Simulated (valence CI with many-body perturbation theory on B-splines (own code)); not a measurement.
**E1 line list for Rg⁹⁸⁺**

Computed by configuration interaction combined with many-body perturbation theory (CI+MBPT): three valence electrons over a frozen Dirac-Fock core [Ne], a basis of 11 s, 11 p, 9 d, 7 f, 5 g, 2 h, 1 i functions for each j, with the one-electron correlation potential Σ1 (screened to all orders), the two-electron term Σ2, the three-electron term Σ3, Breit, model QED; selected single and double excitations, second order for the rest (own B-spline code, finite nucleus).

No measured spectrum was set against this ion. As an estimate, large intervals hold to a few tenths of a per cent, small ones and those within an open d or f shell to about a per cent. The start configuration was taken from a lighter ion of the sequence.

Lines 1 to 50 of 243 in falling wavelength, among levels below 558.91 Ry, chosen from the strongest by gf and those to the six lowest levels. Wavelengths and rates use the calculated energies. Electric multipoles are in the length gauge, E1 and E2 with the static RPA response of the core. Weak lines are less certain than strong ones. Lines between different terms over intervals too small for the method are left out, as are lines whose strength nearly cancels. The highest levels of a list are the least certain.

Levels are named by their leading jj configuration (3d3/2^4 stands for four electrons in 3d with j = 3/2), which in mixed levels can hold well under half, so a name can repeat and another be missing. Letters in brackets count levels of one name in rising energy.

```csv
λ vac (Å),Upper,Lower,A (s⁻¹),S (a.u.) with core polarisation,S without
46.32,(3s 3p1/2 3p3/2) J=3/2 [a],(3s^2 3p3/2) J=3/2,3.91e+09,7.68e-04,7.77e-04
44.90,(3p1/2 3p3/2 3d5/2) J=9/2,(3s 3p3/2 3d5/2) J=7/2 [b],2.01e+10,8.99e-03,9.10e-03
42.27,(3s 3p1/2 3d3/2) J=3/2 [a],(3s 3p1/2 3p3/2) J=3/2 [b],3.11e+09,4.64e-04,4.68e-04
41.39,(3s 3p1/2 3p3/2) J=5/2,(3s^2 3p3/2) J=3/2,4.04e+10,8.48e-03,8.58e-03
41.20,(3s 3p1/2 3d5/2) J=7/2,(3s^2 3d5/2) J=5/2,5.49e+10,1.52e-02,1.53e-02
40.19,(3p1/2 3p3/2 3d3/2) J=7/2,(3s 3p3/2 3d3/2) J=5/2 [b],3.44e+10,8.82e-03,8.92e-03
39.96,(3s 3d3/2 3d5/2) J=7/2 [a],(3s 3p3/2 3d5/2) J=5/2 [b],3.18e+10,8.00e-03,8.09e-03
39.13,(3s 3p1/2 3d3/2) J=3/2 [a],(3s 3p1/2 3p3/2) J=5/2,3.80e+09,4.49e-04,4.55e-04
39.03,(3p1/2 3p3/2 3d3/2) J=7/2,(3s 3p3/2 3d3/2) J=7/2,4.12e+10,9.68e-03,9.80e-03
39.01,(3p1/2 3p3/2 3d5/2) J=5/2 [a],(3s 3p3/2 3d5/2) J=3/2 [a],5.02e+10,8.83e-03,8.93e-03
38.82,(3s 3p1/2 3d5/2) J=5/2 [b],(3s^2 3d5/2) J=5/2,4.65e+10,8.06e-03,8.15e-03
38.38,(3s 3p1/2 3p3/2) J=3/2 [b],(3s^2 3p3/2) J=3/2,6.55e+10,7.31e-03,7.39e-03
38.09,(3s 3p1/2^2) J=1/2,(3s^2 3p1/2) J=1/2,1.04e+11,5.69e-03,5.76e-03
37.75,(3s 3p1/2 3d3/2) J=5/2,(3s 3p1/2 3p3/2) J=3/2 [b],2.96e+10,4.71e-03,4.77e-03
37.38,(3s 3p3/2 3d3/2) J=5/2 [a],(3s 3p3/2^2) J=5/2,5.50e+10,8.50e-03,8.60e-03
37.29,(3p1/2^2 3p3/2) J=3/2,(3s 3p1/2 3p3/2) J=3/2 [b],9.33e+10,9.55e-03,9.66e-03
36.94,(3p1/2 3p3/2 3d3/2) J=5/2 [a],(3s 3p3/2 3d3/2) J=5/2 [a],7.35e+10,1.10e-02,1.11e-02
36.87,(3p1/2^2 3d5/2) J=5/2,(3s 3p1/2 3d5/2) J=3/2,7.48e+10,1.11e-02,1.12e-02
36.74,(3p1/2 3p3/2 3d5/2) J=3/2 [a],(3s 3p3/2 3d5/2) J=5/2 [a],9.73e+10,9.52e-03,9.63e-03
36.49,(3p1/2 3p3/2 3d5/2) J=7/2 [b],(3s 3p3/2 3d5/2) J=7/2 [a],4.52e+10,8.68e-03,8.77e-03
36.47,(3p1/2 3p3/2 3d5/2) J=5/2 [a],(3s 3p3/2 3d5/2) J=5/2 [a],4.85e+10,6.96e-03,7.04e-03
36.44,(3p1/2^2 3d5/2) J=5/2,(3s 3p1/2 3d5/2) J=5/2 [b],8.03e+10,1.15e-02,1.16e-02
35.55,(3s 3p1/2 3d3/2) J=3/2 [a],(3s 3p1/2 3p3/2) J=3/2 [a],2.33e+10,2.07e-03,2.09e-03
35.35,(3p1/2 3p3/2^2) J=3/2,(3s 3p3/2^2) J=5/2,1.20e+11,1.05e-02,1.06e-02
35.35,(3s 3p1/2 3p3/2) J=1/2,(3s^2 3p3/2) J=3/2,7.51e+10,3.28e-03,3.31e-03
35.23,(3s 3p1/2 3d3/2) J=5/2,(3s 3p1/2 3p3/2) J=5/2,2.18e+10,2.82e-03,2.84e-03
35.19,(3p1/2^2 3d3/2) J=3/2,(3p1/2^2 3p3/2) J=3/2,1.10e+11,9.45e-03,9.55e-03
35.17,(3p1/2 3p3/2 3d5/2) J=5/2 [b],(3s 3p3/2 3d5/2) J=7/2 [a],7.94e+10,1.02e-02,1.03e-02
34.87,(3p1/2 3p3/2 3d3/2) J=5/2 [b],(3s 3p3/2 3d3/2) J=7/2,1.19e+11,1.49e-02,1.51e-02
34.83,(3p1/2 3p3/2 3d5/2) J=7/2 [a],(3s 3p3/2 3d5/2) J=9/2,1.14e+11,1.90e-02,1.92e-02
34.83,(3p1/2^2 3p3/2) J=3/2,(3s 3p1/2 3p3/2) J=5/2,1.38e+11,1.15e-02,1.16e-02
34.78,(3p1/2^2 3d3/2) J=3/2,(3s 3p1/2 3d3/2) J=5/2,1.67e+11,1.39e-02,1.40e-02
34.56,(3p1/2^2 3d5/2) J=5/2,(3s 3p1/2 3d5/2) J=7/2,1.53e+11,1.87e-02,1.89e-02
34.35,(3p1/2 3p3/2 3d5/2) J=9/2,(3s 3p3/2 3d5/2) J=9/2,7.97e+10,1.59e-02,1.61e-02
33.49,(3p1/2 3d3/2^2) J=3/2,(3p1/2 3p3/2 3d3/2) J=5/2 [b],9.37e+10,6.95e-03,7.02e-03
32.56,(3s 3p1/2 3d3/2) J=1/2,(3s 3p1/2 3p3/2) J=3/2 [b],6.21e+09,2.12e-04,2.15e-04
32.30,(3s 3p1/2 3d3/2) J=5/2,(3s 3p1/2 3p3/2) J=3/2 [a],7.75e+07,7.74e-06,7.92e-06
31.96,(3p1/2^2 3p3/2) J=3/2,(3s 3p1/2 3p3/2) J=3/2 [a],2.11e+10,1.36e-03,1.38e-03
30.48,(3s^2 3d3/2) J=3/2,(3s^2 3p3/2) J=3/2,1.92e+08,1.07e-05,1.12e-05
30.48,(3s 3p1/2 3d3/2) J=3/2 [b],(3s 3p1/2 3p3/2) J=3/2 [b],1.82e+09,1.02e-04,1.03e-04
28.81,(3s 3p1/2 3d3/2) J=3/2 [b],(3s 3p1/2 3p3/2) J=5/2,3.59e+10,1.70e-03,1.72e-03
28.43,(3s 3p1/2 3d3/2) J=1/2,(3s 3p1/2 3p3/2) J=3/2 [a],1.37e+10,3.10e-04,3.13e-04
26.83,(3s 3p1/2 3d3/2) J=3/2 [b],(3s 3p1/2 3p3/2) J=3/2 [a],1.33e+08,5.07e-06,4.94e-06
15.16,(3s 3p1/2 3d5/2) J=5/2 [b],(3s^2 3d3/2) J=3/2,5.20e+11,5.37e-03,5.41e-03
14.85,(3p1/2^2 3d5/2) J=5/2,(3s 3p1/2 3d3/2) J=3/2 [b],5.00e+11,4.84e-03,4.88e-03
14.77,(3p1/2 3p3/2 3d5/2) J=9/2,(3s 3p3/2 3d3/2) J=7/2,3.60e+11,5.73e-03,5.78e-03
14.73,(3s 3p3/2 3d5/2) J=3/2 [a],(3s 3p3/2^2) J=3/2,1.05e+12,6.62e-03,6.67e-03
14.65,(3p1/2 3p3/2 3d5/2) J=5/2 [a],(3s 3p3/2 3d3/2) J=5/2 [b],2.99e+11,2.79e-03,2.81e-03
14.28,(3s 3d3/2 3d5/2) J=3/2 [b],(3s 3p3/2 3d3/2) J=1/2 [b],1.09e+12,6.29e-03,6.34e-03
14.26,(3s 3d3/2 3d5/2) J=7/2 [b],(3s 3p3/2 3d3/2) J=5/2 [c],2.50e+12,2.86e-02,2.88e-02
```

The calculation behind this took 1.8 min (wall time) on one thread of Arm Neoverse V1. The host was shared with other jobs.
